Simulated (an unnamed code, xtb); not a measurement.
One start relaxed at several levels (xtb for GFN2-xTB, else the unnamed code in def2-TZVP; the unnamed code runs restricted): C3H9Ga (intended: SMILES CC[CH2][GaH2]), every atom displaced at random, sigma 0.30 A.

```xyz
13

C     -1.1546    -0.5459     1.2958
C      0.1669    -0.9455     0.7184
C      0.8616     0.2606     0.4460
Ga     0.1816     0.9059    -1.6424
H     -1.2405    -1.4737     1.1677
H     -1.3126     0.0160     0.7738
H     -1.5877    -0.4411     0.1705
H      0.6231    -1.1375    -0.3885
H      0.5270    -0.5353     1.3369
H      0.9424     1.5191     0.7183
H      2.0095    -0.1047    -0.4118
H     -1.4969     1.0447    -1.4991
H      1.4802     1.4374    -2.6857
```
Charge 0, spin multiplicity 1.

Bonds are judged by distance (1.2 times the sum of covalent radii, 1.32 for bridging hydrogen, 1.5 where pieces are held stiffly; atoms across a flat four-ring of two O, N, S or halogen bridges, and doubly bridged s-block atoms, are not joined).

```json
[
 {"level": "GFN2-xTB", "first stationary point": "minimum", "lowering from it (kcal/mol)": "0.0", "final structure": "same bonds", "point group": "C1", "C–C bonds (Å)": "1.522 to 1.532", "C–Ga bonds (Å)": "2.040", "C–H bonds (Å)": "1.088 to 1.100", "lowest mode (cm⁻¹)": "94", "rough cost (core-s, shared machine)": "-"},
 {"level": "PBE", "first stationary point": "minimum", "lowering from it (kcal/mol)": "0.0", "final structure": "same bonds", "point group": "C1", "C–C bonds (Å)": "1.529 to 1.533", "C–Ga bonds (Å)": "1.990", "C–H bonds (Å)": "1.100 to 1.106", "lowest mode (cm⁻¹)": "86", "rough cost (core-s, shared machine)": "500"},
 {"level": "PBE0", "first stationary point": "minimum", "lowering from it (kcal/mol)": "0.0", "final structure": "same bonds", "point group": "C1", "C–C bonds (Å)": "1.520 to 1.524", "C–Ga bonds (Å)": "1.977", "C–H bonds (Å)": "1.092 to 1.099", "lowest mode (cm⁻¹)": "86", "rough cost (core-s, shared machine)": "1000"}
]
```

PBE: Another start of this set ends 7.92 kcal/mol lower at this level (C[CH2][GaH][CH3]; Cs).
PBE0: Another start of this set ends 7.48 kcal/mol lower at this level (C[CH2][GaH][CH3]; Cs).
